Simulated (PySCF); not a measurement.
The same groups moved round the core (thiophene fluoro+boryl). Isolated molecules, 0 K electronic values unless said otherwise. One relaxed conformer stands for each flexible species; it need not be the lowest. Strings in code marks are SMILES. All members: neutral, multiplicity 1. Level: B3LYP-D3(BJ)/def2-TZVP // B3LYP-D3(BJ)/def2-SVP (PySCF), beside PBE-D3(BJ)/def2-TZVP // B3LYP-D3(BJ)/def2-SVP (PySCF) at the same geometries. B3LYP has the VWN-RPA correlation part, as in Gaussian.  Orbital energies are measured against the vacuum level.

```csv
species,"LUMO, PBE (eV)","LUMO, B3LYP-D3(BJ) (eV)"
`Bc1sccc1F` (H–B–C–S torsion 180°),-3.00,-2.35
`Bc1cscc1F` (H–B–C–C torsion 180°),-2.97,withheld
`Bc1ccc(F)s1` (H–B–C–S torsion 0°),-2.95,-2.31
`Bc1csc(F)c1` (H–B–C–C torsion 0°),-2.94,-2.26
`Bc1ccsc1F` (H–B–C–C torsion 180°),-2.85,-2.17
```

**Question.** Fit y = a + b·x, y being the LUMO at the first level, to the 4 complete rows by least squares, with x = the PBE value in eV. Give a, b and the rms residual, and predict the withheld value.

**Answer.** Means of the 4 rows: x̄ = -2.935, ȳ = -2.2725 eV. Σ(x − x̄)² = 0.0117 and Σ(x − x̄)(y − ȳ) = 0.01425, so b = 1.218 and a = ȳ − b·x̄ = 1.302 eV. The rms residual is 0.013 eV. At x = -2.97 the line gives -2.32 eV. The run for `Bc1cscc1F` (H–B–C–C torsion 180°) gave -2.28 eV, so the line is off by 0.04 eV, more than twice the rms residual.

Codes: PySCF.
